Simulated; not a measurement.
Species: Mc. Configuration: [Rn] 5f14 6d10 7s2 7p3 (a chosen configuration; the ground configuration is not known). Method: non-relativistic Kohn-Sham, r2SCAN, spin-polarised, spherical densities, point nucleus; open shells are filled with parallel spins first (spin-orbit coupling, left out, can overturn this in heavy ions); meta-GGA in the generalised Kohn-Sham scheme; relativity is left out, which matters for an element this heavy; computed with a radial shooting solver on a logarithmic mesh with Libxc functionals.

Local quantities along the radius. ELF = 1/(1 + alpha^2) is the electron localisation function; alpha = (tau - tau_W)/tau_unif compares the Pauli kinetic energy density with that of the uniform gas (summed over spins); -r V(r) is the screened charge that the Kohn-Sham potential of spin up presents (atomic units).

r (bohr)	ELF	alpha	-r V(r)
0.001338	0.999	0.03194	114.0
0.001858	0.999	0.03753	113.6
0.002559	0.998	0.04667	113.0
0.003524	0.996	0.06304	112.3
0.004853	0.991	0.09522	111.2
0.006683	0.973	0.1663	109.9
0.009203	0.895	0.3421	108.1
0.01267	0.626	0.7727	105.6
0.01745	0.353	1.354	102.5
0.02423	0.443	1.122	98.49
0.03337	0.676	0.6929	93.67
0.04595	0.623	0.7776	87.58
0.06328	0.400	1.225	80.24
0.08714	0.566	0.8760	72.10
0.12	0.596	0.8227	62.83
0.1653	0.377	1.285	52.77
0.2276	0.684	0.6803	43.12
0.3159	0.413	1.192	33.19
0.4351	0.477	1.047	24.81
0.5992	0.676	0.6916	17.29
0.8251	0.325	1.441	11.29
1.136	0.649	0.7352	7.205
1.565	0.544	0.9153	4.252
2.155	0.292	1.557	2.603
2.968	0.677	0.6911	1.717
4.12	0.770	0.5470	1.165
5.673	0.386	1.262	0.4681
7.813	0.027	5.975	0.1839
10.76	0.000	57.36	0.06652

On this mesh the ELF has minima near r = 0.021, 0.063, 0.17, 0.37, 0.83, 2.2 bohr, which separate the shells, and maxima near 0.039 (0.69), 0.10 (0.65), 0.23 (0.68), 0.51 (0.70), 1.3 (0.68), 3.5 (0.79).

Self-consistent cycle (total energy in hartree, residual of the potential): 1: -43587.61834, 1e+01; 2: -43589.52720, 6e+00; 3: -43590.03219, 1e+00; 4: -43590.03728, 7e-02; 5: -43590.03813, 4e-03; 6: -43590.03813, 8e-04; 7: -43590.03813, 2e-04; 8: -43590.03813, 1e-05; 9: -43590.03813, 4e-06.

Run time: the calculation behind this needed 0.36 s of wall time on one thread (processor not recorded).
